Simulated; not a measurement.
He+, configuration 2p1 (not the ground configuration).

Method: scalar-relativistic Kohn-Sham, exchange-only B88, spin-unpolarised, spherical densities, finite nucleus; Gaussian nuclear charge, rms radius 1.6755 fm; without spin polarisation the odd electron is poorly described; computed with a radial shooting solver on a logarithmic mesh with Libxc functionals.

Energy parts (eV):
part               energy
total             -12.729
kinetic            12.730
electron-nucleus  -26.316
Hartree             4.764
exchange           -3.907

Orbitals (lengths in bohr, moments of r in powers of bohr; <r^-3> diverges for s and p1/2; r(90%) holds 90 % of the orbital's charge):
orbital  occ.  eigenvalue (eV)  <r^-3>  <r^2>  r(90%)
2p          1          -8.9674  0.3004  8.183    4.19

The highest occupied level is 2p at -8.967 eV. The electron density at the nucleus is 1.719e-13 e/bohr^3 (large components only). Summed over all electrons, <r^2> = 8.183 bohr^2, which gives a Langevin (diamagnetic) susceptibility term of -6.48 x 10^-6 cm^3/mol. The density falls to 0.001 e/bohr^3 at r = 3.66 bohr.

The run behind this took 0.02 s on one thread (processor not recorded).
